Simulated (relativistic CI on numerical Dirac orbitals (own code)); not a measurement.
# Level scheme of Rf⁹⁰⁺

Calculated at this level of theory: Dirac-Coulomb-Breit CI, orbitals from a KLI potential per configuration, model QED, unscaled Slater integrals (own radial code, finite nucleus).

Configurations in the expansion (outside the closed core [Ne]): 3s2 3p2, 3s2 3p 3d, 3s 3p3, 3s2 3d2, 3p4, 3s 3p2 3d, 3p2 3d2, 3s 3p 3d2, 3p3 3d, 3s2 3d 4s, 3s2 3d 4p, 3s2 3p 4s, 3s2 3p 4p, 3s 3p 3d 4s, 3p3 4s, 3s2 3p 4d, 3s 3p 3d 4p, 3s2 3p 4f, 3p3 4p, 3s 3p2 4s, 3p2 3d 4s, 3s 3p2 4p, 3p2 3d 4p, 3s 3p2 4d, 3s2 4s2, 3s 3p2 4f, 3s2 3p 5s, 3s2 4s 4p, 3s2 3p 5p, 3s2 3p 5d, 3s2 4p2, 3s2 3p 5f, 3s2 3p 5g, 3s 3p 4s2, 3s 3p 4s 4p, 3s 3p2 5s. Levels of other configurations are missing.

The lowest level is 3s2 3p2 3P_0, with 67 % of that term; Hund's rules for 3s2 3p2 give 3P with J = 0, in agreement.

```tsv
No.	Configuration	Term	J	E (eV)	%	Next component (%)	Landé g
1	3s2 3p2	3P	0	0.00	67	33 1S	
2	3s2 3p2	3P	1	1968.52	100		1.474
3	3s2 3p2	1D	2	1981.02	66	34 3P	1.136
4	3s 3p3(2P°)	3P°	2	2270.88	48	23 5S°	1.456
5	3s 3p3(2P°)	1P°	1	2302.87	22	20 3D°	1.018
6	3s2 3p 3d	3F°	2	2306.29	73	19 1D°	0.755
7	3s2 3p 3d	3D°	1	2392.58	34	22 1P°	0.916
8	3s 3p2(1S)<2S> 3d	3D	1	2617.17	48	33 5F	0.460
9	3s 3p2(1S)<2S> 3d	3D	2	2629.66	30	17 3F	1.081
10	3s2 3p 3d	3P°	2	2726.72	47	35 3D°	1.265
11	3s2 3p 3d	3F°	3	2730.98	46	31 1F°	1.083
12	3s 3p2(1S)<2S> 3d	3D	3	3030.78	39	16 5D	1.311
13	3s 3p2(1S)<2S> 3d	3D	2	3054.49	26	24 3F	1.031
14	3s2 3p2	3P	2	3964.09	66	34 1D	1.302
15	3s2 3p2	1S	0	3995.67	66	32 3P	
16	3s 3p3(2D°)	3D°	2	4219.57	50	43 5S°	1.491
17	3s 3p3(2D°)	3D°	3	4250.88	94	3 3s2 3p 3d 3F°	1.289
18	3s 3p3(2P°)	3P°	0	4261.19	75	25 3s2 3p 3d 3P°	
19	3s 3p3(2D°)	1D°	2	4279.41	43	21 3s2 3p 3d 3D°	1.106
20	3s 3p3(2P°)	3P°	1	4285.19	22	21 3s2 3p 3d 3P°	1.214
21	3s 3p3(2P°)	3P°	1	4311.70	35	25 3S°	1.304
22	3s2 3p 3d	3F°	3	4336.21	49	38 1F°	1.054
23	3s2 3p 3d	3P°	0	4356.50	75	25 3s 3p3 3P°	
24	3s2 3p 3d	3P°	1	4357.38	34	26 3D°	1.133
25	3s 3p3(2D°)	1D°	2	4361.09	34	28 3s2 3p 3d 3D°	1.039
26	3s 3p2(3P)<4P> 3d	5F	2	4540.96	36	22 3F	1.066
27	3s 3p2(3P)<4P> 3d	5D	0	4547.93	77	17 3P	
28	3s 3p2(3P)<4P> 3d	5D	1	4551.09	47	24 5F	1.076
29	3s 3p2(3P)<4P> 3d	5F	3	4560.41	39	36 3F	1.093
30	3s 3p2(1D)<2D> 3d	3G	4	4587.94	33	27 3F	1.113
31	3p4	3P	2	4591.86	31	16 1D	1.252
32	3s 3p2(3P)<2P> 3d	3F	2	4606.02	48	12 3s2 3d2 3F	0.899
33	3p4	1S	0	4616.97	34	25 3s 3p2 3d 3P	
34	3s 3p2(3P)<4P> 3d	3D	3	4623.53	26	25 1F	1.100
35	3s 3p2(1D)<2D> 3d	3P	1	4632.23	22	20 3D	1.275
36	3s 3p2(1D)<2D> 3d	3G	3	4635.22	29	26 3F	1.045
37	3s 3p2(3P)<2P> 3d	3D	1	4637.33	42	18 5P	1.095
38	3s 3p2(1D)<2D> 3d	3D	2	4645.79	25	13 3p4 3P	1.219
39	3s2 3d2	3F	2	4676.66	23	21 3s 3p2 3d 3F	0.979
40	3s 3p2(1D)<2D> 3d	3D	1	4685.17	36	27 1P	0.992
41	3s2 3p 3d	3F°	4	4686.62	99		1.222
42	3s2 3d2	3P	0	4690.05	25	24 3p4 1S	
43	3s2 3p 3d	1D°	2	4703.87	45	43 3P°	1.193
44	3s2 3p 3d	3D°	3	4732.73	68	30 1F°	1.203
45	3s2 3d2	3F	2	4737.71	31	17 3s 3p2 3d 3F	0.896
46	3s2 3p 3d	1P°	1	4751.19	61	28 3P°	1.065
47	3s 3p2(1D)<2D> 3d	3P	0	4777.68	33	33 3s2 3d2 3P	
48	3s 3p<3P°> 3d2(3F)	5G°	2	4890.74	34	26 3F°	0.693
49	3p3(2P°) 3d	3P°	0	4925.01	42	22 3s 3p 3d2 3P°	
50	3s 3p<1P°> 3d2(3F)	3G°	3	4927.18	22	17 3F°	0.970
51	3s 3p<3P°> 3d2(3F)	5G°	2	4931.24	18	18 3p3 3d 3D°	0.853
52	3s 3p2(3P)<4P> 3d	5D	4	4935.81	45	35 5F	1.360
53	3p3(2P°) 3d	3D°	1	4939.70	29	22 3P°	0.999
54	3p3(2P°) 3d	3F°	3	4957.85	20	17 1F°	1.026
55	3s 3p2(3P)<4P> 3d	3P	2	4968.71	33	17 5P	1.339
56	3s 3p2(1D)<2D> 3d	3G	5	4971.15	65	35 5F	1.239
57	3s 3p2(3P)<4P> 3d	3F	3	4983.14	36	34 5P	1.307
58	3s 3p<1P°> 3d2(3F)	3D°	1	4996.61	33	20 5F°	0.802
59	3s 3p2(1D)<2D> 3d	3D	3	4999.14	61	11 1F	1.250
60	3s 3p<3P°> 3d2(1S)	3P°	0	5000.25	34	29 5D°	
61	3s 3p2(3P)<4P> 3d	3P	1	5004.38	32	30 3D	1.158
62	3s 3p2(1D)<2D> 3d	3F	4	5006.40	42	32 1G	1.151
63	3s 3p 3d2	3D°	1	5010.15	21	21 3P°	1.060
64	3s 3p2(1D)<2D> 3d	1D	2	5012.54	34	23 3P	1.092
65	3s 3p<3P°> 3d2(3F)	3D°	2	5016.53	24	13 5F°	1.100
66	3s 3p2(3P)<2P> 3d	3D	3	5019.67	35	19 3s2 3d2 3F	1.152
67	3s 3p2(3P)<2P> 3d	3F	4	5023.02	53	20 3G	1.145
68	3s 3p2 3d	3D	1	5027.20	27	25 3P	1.101
69	3s 3p2 3d	3P	2	5045.18	20	17 3D	1.163
70	3s 3p2(3P)<2P> 3d	1F	3	5048.23	29	28 3F	1.123
```

Energies count from the lowest computed level; ° marks odd parity. Percentages are summed over parent terms; the parents shown are those of the largest component, closed shells are left out there, and <> holds an intermediate term.

The mean weight of the leading LS term, summed over parents, in these 70 levels is 43 %, and that of the leading jj configuration (from the same eigenvectors) 85 %, so jj coupling describes them better and the LS labels are nominal.

At this charge energies of transitions that change n are usually good to better than 1 %, and those within a shell (Δn = 0) to a few per cent.

LS names give the leading component of a level, which can be under half, so a name can repeat, a term be missing and a line seem to break the LS rules.

Run time: the run behind this took 3 s (wall time) on one thread (processor not recorded).
